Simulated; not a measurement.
Ru+, 43 electrons, occupied as [Kr] 4d7.

Method: scalar-relativistic Kohn-Sham, PBE, spin-polarised, spherical densities, finite nucleus; open shells are filled with parallel spins first (spin-orbit coupling, left out, can overturn this in heavy ions); Fermi nuclear charge, rms radius 4.4809 fm; computed with a radial shooting solver on a logarithmic mesh with Libxc functionals.

Energy parts (hartree):
part                        energy
total                  -4530.46380
kinetic                 4684.77253
electron-nucleus      -10917.49493
Hartree                 1835.54593
exchange-correlation    -133.28733

Orbitals (lengths in bohr, moments of r in powers of bohr; <r^-3> diverges for s and p1/2):
| orbital | occ. | eigenvalue (hartree) | <r^-3> | <1/r> | <r^2> |
|---|---|---|---|---|---|
| 1s up | 1 | -806.4250 | - | 45.87 | 0.001510 |
| 1s down | 1 | -806.4253 | - | 45.87 | 0.001510 |
| 2s up | 1 | -116.1778 | - | 10.37 | 0.02501 |
| 2s down | 1 | -116.1634 | - | 10.37 | 0.02501 |
| 2p up | 3 | -104.0779 | 3000 | 10.06 | 0.01969 |
| 2p down | 3 | -104.0672 | 3000 | 10.06 | 0.01969 |
| 3s up | 1 | -20.67748 | - | 3.595 | 0.1856 |
| 3s down | 1 | -20.67026 | - | 3.594 | 0.1856 |
| 3p up | 3 | -16.70157 | 514.8 | 3.423 | 0.1889 |
| 3p down | 3 | -16.69332 | 514.6 | 3.422 | 0.1888 |
| 3d up | 5 | -10.30527 | 69.36 | 3.194 | 0.1768 |
| 3d down | 5 | -10.29220 | 69.34 | 3.194 | 0.1766 |
| 4s up | 1 | -3.10553 | - | 1.340 | 1.182 |
| 4s down | 1 | -3.03757 | - | 1.346 | 1.175 |
| 4p up | 3 | -2.00844 | 77.76 | 1.193 | 1.467 |
| 4p down | 3 | -1.93557 | 78.66 | 1.198 | 1.460 |
| 4d up | 5 | -0.49077 | 5.484 | 0.8303 | 3.227 |
| 4d down | 2 | -0.41832 | 5.370 | 0.8181 | 3.443 |

The highest occupied level is 4d down at -11.383 eV. The density falls to 0.001 e/bohr^3 at r = 3.82 bohr. For comparison, the ionisation energy in NIST's Atomic Spectra Database is 16.8 eV (semi-empirical). In exact Kohn-Sham theory the highest level is minus the ionisation energy, but local and semilocal functionals leave it too shallow, through self-interaction and a potential that decays too fast; potentials with the right tail come closer. The spin density at the nucleus is -2.290 e/bohr^3 (1s -0.025, 2s -0.750, 3s 0.371, 4s -1.885). Summed over all electrons, <r^2> = 37.60 bohr^2, which gives a Langevin (diamagnetic) susceptibility term of -29.8 x 10^-6 cm^3/mol.

Cost: the run behind this took 0.25 s (wall time) on one thread (processor not recorded).
